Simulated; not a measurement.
Computed with an electronic-structure code on PBE0-D4/def2-TZVP structures; ΔE is electronic, products minus reactants. CBS: MP2 limit from def2 TZ/QZ plus the TZ coupled-cluster correction, frozen cores. Functionals use def2-TZVPP. Each species was taken in one conformer, which may not be the lowest.

`F[C@H]1C[C@@H]1[AlH2]` + `CC(N)=S` → `CC(=S)[NH][AlH2]` + `FC1CC1`  (ligand exchange at the Al–C bond)

`F[C@H]1C[C@@H]1[AlH2]`:

```xyz
11

F     1.933    1.005    1.081
C     1.182    0.190    0.282
C     0.318   -0.795    0.944
C    -0.298    0.436    0.255
Al   -1.330    0.262   -1.369
H     1.723   -0.064   -0.623
H     0.323   -0.788    2.027
H     0.198   -1.774    0.493
H    -0.586    1.201    0.972
H    -2.607    1.162   -1.645
H    -0.857   -0.835   -2.417
```

`CC(N)=S`:

```xyz
9

C     0.237   -0.074   -1.073
C     0.402   -0.050    0.418
N    -0.731    0.173    1.097
S     1.843   -0.296    1.167
H     1.208   -0.096   -1.557
H    -0.324   -0.967   -1.366
H    -0.323    0.801   -1.419
H    -0.702    0.185    2.102
H    -1.609    0.324    0.630
```

`CC(=S)[NH][AlH2]`:

```xyz
11

C     1.246   -0.783   -0.007
C    -0.209   -1.042   -0.256
S    -0.769   -2.531   -0.661
N    -1.032    0.033   -0.129
Al   -0.747    1.771    0.292
H     1.629   -0.035   -0.708
H     1.400   -0.386    1.001
H     1.816   -1.700   -0.120
H    -1.989   -0.247   -0.319
H    -2.059    2.644    0.307
H     0.714    2.275    0.599
```

`FC1CC1`:

Z-matrix (Å, degrees):
```
C
C 1 1.482
C 1 1.482 2 61.3
F 1 1.365 2 117.6 3 -108.0
H 1 1.084 2 120.4 3 110.4
H 2 1.083 1 118.6 3 -109.0
H 2 1.083 1 116.4 3 106.8
H 3 1.083 1 116.4 2 -106.8
H 3 1.083 1 118.6 2 109.0
```

```
             level  ΔE (eV)
              PBE0    -0.83
SCS-MP2/def2-QZVPP    -0.93
```

**Question.** What does CCSD(T)/CBS give? (An estimate is asked.)

**Answer.** The program gave: -0.91 eV. The listed levels differ from it by 0.08, -0.02 eV.

Largest T1 diagnostic among the species: 0.017.

CCSD(T)/CBS has its own doubt, a few kJ/mol and more with outer-core shells, so smaller differences from it don't rank the levels.

Wall-clock times of runs on species here (9 to 11 atoms): PBE0-D4/def2-TZVPP single point (4 runs), 2.1 to 3.8 s each; MP2/def2-QZVPP single point (4 runs), 15 to 29 s each; PBE0-D4/def2-TZVP relaxation (4 runs), 18 s to 1.9 min each; CCSD(T)/def2-TZVPP single point (4 runs), 25 s to 2.8 min each; PBE0-D4/def2-TZVP vibrational analysis (3 runs), 61 s to 1.7 min each. They ran on 2 to 4 threads of Arm Neoverse V1 or Arm Neoverse V2 (where recorded). Some hosts were shared with other jobs. The program was a development build.
